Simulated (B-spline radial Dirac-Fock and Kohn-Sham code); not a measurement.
Model: ΔSCF Dirac-Fock with Breit, self-energy and vacuum polarisation, finite nucleus, configuration average. Program: a radial atomic solver. Free neutral atoms.

Problem. Order these X-ray lines by photon energy, lowest first.
A. Es Kα2
B. Np Kβ1
C. Cf Kβ1
D. Pt Kβ1
E. Pa Kβ2'
F. Cm Kβ1

Solution. D (75738.8 eV), E (111581.5 eV), A (112528.3 eV), B (114221.8 eV), F (123382.7 eV), C (129809.3 eV).

Values without a named source are computed, but for edge energies of neutral atoms, which are taken from tables.
